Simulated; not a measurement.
Reactions of C3H6ClFSi (`C=C[Si](C)(F)Cl`).

Computed with an electronic-structure code on PBE0-D4/def2-TZVP structures; ΔE is electronic, products minus reactants. CCSD(T)/CBS adds triple-zeta CCSD(T) − MP2 to the extrapolated MP2 energy (def2 sets, frozen cores). This one scheme is used for every species. def2 core potentials past Kr. For Sn outer-core shells are correlated without core-valence functions, which leaves a few kJ/mol of doubt a bond. Scalar relativity is left out up to krypton. One conformer a species, not always the lowest.

```json
{"reaction": "`C=C[Si](C)(F)Cl` + `C[SiH2]O` → `C[SiH](F)Cl` + `C=CO[SiH2]C`", "MP2/CBS(def2) (eV)": "0.79", "HF/CBS(def2) (eV)": "0.63"}
{"reaction": "`C=C[Si](C)(F)Cl` + `[OH][Al]([F])[SiH3]` → `C=C[Si](C)(O)F` + `[F][Al]([SiH3])[Cl]`", "MP2/CBS(def2) (eV)": "-0.24", "HF/CBS(def2) (eV)": "-0.41"}
{"reaction": "`C=C[Si](C)(F)Cl` + `N#[C][SnH2][Cl]` → `C[Si](F)(Cl)C#N` + `C=[CH][SnH2][Cl]`", "MP2/CBS(def2) (eV)": "0.02", "HF/CBS(def2) (eV)": "0.11"}
{"reaction": "`C=C[Si](C)(F)Cl` + `N=C=O` → `C[Si](F)(Cl)N=C=O` + `C=C`", "MP2/CBS(def2) (eV)": "-1.01", "HF/CBS(def2) (eV)": "-1.20"}
{"reaction": "`C=C[Si](C)(F)Cl` + `CCOCN` → `CCO[Si](C)(F)Cl` + `C=CCN`", "MP2/CBS(def2) (eV)": "-1.32", "HF/CBS(def2) (eV)": "-1.34"}
{"reaction": "`C=C[Si](C)(F)Cl` + NH₃ → `C[Si](N)(F)Cl` + `C=C`", "MP2/CBS(def2) (eV)": "-0.62", "HF/CBS(def2) (eV)": "-0.78"}
{"reaction": "`C=C[Si](C)(F)Cl` + `O[SiH2][O][AlH2]` → `C[Si](F)(Cl)[O][AlH2]` + `C=C[SiH2]O`", "MP2/CBS(def2) (eV)": "-0.02", "HF/CBS(def2) (eV)": "-0.07"}
{"reaction": "`C=C[Si](C)(F)Cl` + `FC[SiH](F)Cl` → `C[Si](F)(F)Cl` + `C=CC[SiH](F)Cl`", "MP2/CBS(def2) (eV)": "-2.57", "HF/CBS(def2) (eV)": "-2.45"}
{"reaction": "`C=C[Si](C)(F)Cl` + `[CH3][Zn][NH2]` → `C=C[NH][Zn][CH3]` + `C[SiH](F)Cl`", "MP2/CBS(def2) (eV)": "0.46", "HF/CBS(def2) (eV)": "0.30"}
{"reaction": "`C=C[Si](C)(F)Cl` + `OBC(F)S` → `C=C[Si](F)(F)Cl` + `CC(S)BO`", "MP2/CBS(def2) (eV)": "-1.97", "HF/CBS(def2) (eV)": "-1.90"}
```

(1) Give the CCSD(T)/CBS values in the same order. (An estimate is asked.)

Largest T1 diagnostic: 0.018, for `N=C=O`.

## Answers

(1) Computed: 0.75, -0.28, 0.06, -0.99, -1.28, -0.63, -0.04, -2.45, 0.45, -1.87 eV.

Wall-clock times of runs on species here (4 to 15 atoms): PBE0-D4/def2-TZVP relaxation (29 runs), 2.4 s to 4.5 min each on 2 to 4 threads, plus one NVIDIA H100 GPU for 7 of the runs; PBE0-D4/def2-TZVP vibrational analysis (20 runs), 7.5 s to 4 min each on 2 to 4 threads, plus one NVIDIA H100 GPU for 2 of the runs. They ran on various AMD EPYC, Arm Neoverse and Intel Xeon processors (where recorded). Some hosts and some GPUs were shared, and the program was a development build.
